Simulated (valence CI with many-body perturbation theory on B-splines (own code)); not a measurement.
Rg³⁹⁺: one-electron terms

Level of theory: configuration interaction combined with many-body perturbation theory (CI+MBPT): four valence electrons over a frozen Dirac-Fock core [Xe] 4f14, a basis of 7 s, 7 p, 8 d, 6 f, 4 g, 1 h functions for each j, with the one-electron correlation potential Σ1 (screened to all orders), the two-electron term Σ2, the three-electron term Σ3, Breit, model QED; selected single and double excitations, second order for the rest, scaled by the run's own slope (own B-spline code, finite nucleus).

The last digits are not significant, and no measured levels were compared; by estimate large intervals hold to a few tenths of a per cent, small ones and those within an open d or f shell to about a per cent. Excitations out of the core, of the other parity, are not computed and may begin above about 129 eV (a cautious bound); beyond it only levels of the ground parity were kept, without lifetimes. The start configuration was taken from a lighter ion of the sequence.

These are the spectroscopic orbitals of the CI (the correlating ones are not listed), shaped by the core and the other valence electrons. h is the expectation value of the core's Dirac-Fock operator, without the valence repulsion; Σ1 is computed up to l = 3 at one energy for each symmetry, that of its lowest orbital but kept below the first core excitation, so for empty shells it is not the orbital's own correlation shift; Breit and QED include the response of the core.

| Orbital | h (hartree) | Σ1 (cm⁻¹) | Breit (cm⁻¹) | QED (cm⁻¹) | ⟨r⟩ (bohr) |
| --- | --- | --- | --- | --- | --- |
| 6s1/2 | -45.162 | -16596 | 9070 | 6616 | 0.7450 |
| 7s1/2 | -30.076 | -6716 | 4865 | 3582 | 1.117 |
| 8s1/2 | -21.521 | -3575 | 2869 | 2157 | 1.564 |
| 6p1/2 | -43.113 | -16805 | 13590 | 1282 | 0.7613 |
| 7p1/2 | -28.937 | -7088 | 7477 | 716 | 1.141 |
| 8p1/2 | -20.819 | -3824 | 4382 | 437 | 1.597 |
| 6p3/2 | -39.074 | -11019 | 5401 | 1355 | 0.8456 |
| 7p3/2 | -26.709 | -5173 | 3114 | 788 | 1.240 |
| 8p3/2 | -19.453 | -2933 | 2318 | 492 | 1.712 |
| 5d3/2 | -57.404 | -22031 | 10598 | -1030 | 0.5214 |
| 6d3/2 | -35.918 | -10835 | 4949 | -354 | 0.8714 |
| 7d3/2 | -24.897 | -5498 | 2815 | -191 | 1.288 |
| 5d5/2 | -55.929 | -19797 | 6468 | -379 | 0.5375 |
| 6d5/2 | -35.2 | -10733 | 3169 | -74.4 | 0.8907 |
| 7d5/2 | -24.487 | -5486 | 1877 | -34.9 | 1.311 |
| 5f5/2 | -48.114 | -39132 | 2833 | -1071 | 0.5540 |
| 6f5/2 | -31.434 | -11727 | 1571 | -449 | 0.9325 |
| 5f7/2 | -47.716 | -33101 | 853 | -775 | 0.5606 |
| 6f7/2 | -31.224 | -11140 | 591 | -313 | 0.9398 |
| 5g7/2 | -40.239 |  | -331 | -596 | 0.5655 |
| 5g9/2 | -40.172 |  | -1244 | -513 | 0.5679 |

Among the shells of the start configuration 5d4, Σ1 is largest in size for 5d3/2, where it is 0.17 % of h.

Lowest root of each symmetry, sizes in configuration state functions:

```csv
J,Parity,Roots,Reference,Variational,Second order,Change by selected CI (cm⁻¹),Change by second order (cm⁻¹)
0,even,6,64,7156,47568,-4376,-2
1,even,5,150,13253,108014,-3428,-4
2,even,9,231,19607,156159,-4047,-7
3,even,7,246,21537,212296,-4124,-7
4,even,8,241,22413,234494,-3986,-6
5,even,3,187,17911,191278,-3354,-9
6,even,2,138,10306,97893,-3514,-8
1,odd,2,63,12715,96125,-13962,-9
2,odd,3,89,18763,141705,-8473,-8
3,odd,3,94,21516,189989,-9046,-10
4,odd,3,83,20201,174955,-8213,-7
5,odd,2,62,17449,156174,-8680,-15
6,odd,1,38,12602,138351,-6965,-19
7,odd,1,19,10853,96794,-7810,-16
```

Time and hardware: the run behind this took 92 s of wall time on one thread of Intel Xeon at 2.3 GHz. The host was shared with other jobs, which can slow a run.
